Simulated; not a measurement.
Gas-phase electronic energies from the program, PBE0-D4/def2-TZVP geometries. CBS: MP2 limit from def2 TZ/QZ plus the TZ coupled-cluster correction, frozen cores. Functionals use def2-TZVPP. B3LYP here is the variant with VWN-RPA as its local correlation; programs differ in this. One conformer a species, not always the lowest.

Consider the formal exchange of groups at the Si–C bond: `C=C(F)[SiH2]Cl` + `O[SiH2][SiH2]Cl` → `O[SiH2][SiH2][SiH2]Cl` + `C=C(F)Cl`.

`C=C(F)[SiH2]Cl`:

Cartesian coordinates in Å:
```
C -0.130 0.296 1.564
C -0.125 0.627 0.283
F -0.402 1.897 -0.078
Si 0.275 -0.535 -1.126
Cl -1.350 -0.725 -2.362
H 0.086 -0.724 1.854
H -0.349 1.021 2.340
H 1.394 -0.003 -1.935
H 0.599 -1.854 -0.539
```

`O[SiH2][SiH2]Cl`:

Cartesian coordinates in Å:
```
O 1.449 -0.930 1.036
Si 0.657 -0.800 -0.405
Si -0.823 1.020 -0.280
Cl -1.677 0.847 1.606
H 0.915 -0.837 1.828
H 1.695 -0.612 -1.447
H -0.135 -2.021 -0.723
H -0.160 2.347 -0.336
H -1.922 0.987 -1.279
```

`O[SiH2][SiH2][SiH2]Cl`:

```xyz
12

O     0.905   -2.912    0.559
Si    0.951   -1.270    0.736
Si   -0.720   -0.169   -0.495
Si   -0.550    2.144   -0.204
Cl   -1.989    3.108   -1.327
H     0.981   -3.268   -0.327
H     0.766   -1.020    2.187
H     2.271   -0.712    0.320
H    -2.078   -0.610   -0.072
H    -0.558   -0.466   -1.947
H     0.776    2.646   -0.646
H    -0.756    2.527    1.216
```

`C=C(F)Cl`:

```xyz
6

C    -0.010   -0.653    0.398
C    -0.068    0.477   -0.277
F    -1.199    1.137   -0.473
Cl    1.262    1.270   -1.000
H    -0.916   -1.070    0.816
H     0.932   -1.160    0.536
```

| level | ΔE (kJ/mol) | difference from CCSD(T)/CBS |
| --- | --- | --- |
| PBE-D4 | 119.7 | -27.1 |
| r2SCAN-D4 | 134.1 | -12.7 |
| PBE0-D4 | 128.4 | -18.4 |
| B3LYP-D4 | 141.7 | -5.1 |
| ωB97X-V | 141.0 | -5.8 |
| ωB97M-V | 148.1 | 1.3 |
| B2PLYP | 145.5 | -1.3 |
| PBE | 119.2 | -27.6 |
| r2SCAN | 134.1 | -12.7 |
| PBE0 | 128.1 | -18.7 |
| B3LYP | 140.8 | -6.0 |
| HF/def2-TZVPP | 165.6 | 18.8 |
| MP2/def2-TZVPP | 149.0 | 2.2 |
| SCS-MP2/def2-TZVPP | 150.4 | 3.6 |
| CCSD/def2-TZVPP | 145.5 | -1.3 |
| CCSD(T)/def2-TZVPP | 141.6 | -5.2 |
| HF/def2-QZVPP | 166.7 | 19.9 |
| MP2/def2-QZVPP | 152.4 | 5.6 |
| SCS-MP2/def2-QZVPP | 154.0 | 7.2 |
| HF/CBS(def2) | 166.9 | 20.1 |
| MP2/CBS(def2) | 154.3 | 7.5 |
| CCSD/CBS(def2) | 150.7 | 3.9 |
| CCSD(T)/CBS | 146.8 | 0 |

Largest T1 diagnostic among the species: 0.012.

From PBE to PBE0 (25 % exact exchange), in def2-TZVPP and without D4, ΔE moves by +8.9 kJ/mol. In def2-TZVPP, CCSD(T) changes the Hartree–Fock value by −24.0 kJ/mol (the triples alone add −3.9 kJ/mol) and MP2 changes it by −16.5 kJ/mol.

CCSD(T)/CBS has its own doubt, a few kJ/mol and more with outer-core shells, so smaller differences from it don't rank the levels.

Wall-clock times of runs on species here (6 to 12 atoms): PBE-D4/def2-TZVPP single point (4 runs), 2.1 to 2.7 s each on 2 to 4 threads; B3LYP-D4/def2-TZVPP single point (4 runs), 4 to 6 s each on 2 to 4 threads; B97M-V/def2-TZVPP single point (2 runs), 6.5 to 7 s each on 2 threads; wB97M-V/def2-TZVPP single point (4 runs), 10 to 12 s each on 2 to 4 threads; PBE0-D4/def2-TZVP relaxation (4 runs), 24 to 44 s each on 2 to 4 threads; PBE0-D4/def2-TZVP vibrational analysis (2 runs), 73 to 93 s each on 2 threads. They ran on Arm Neoverse V1 or Intel Xeon at 2.6 GHz (where recorded). Some hosts were shared with other jobs. The program was a development build.
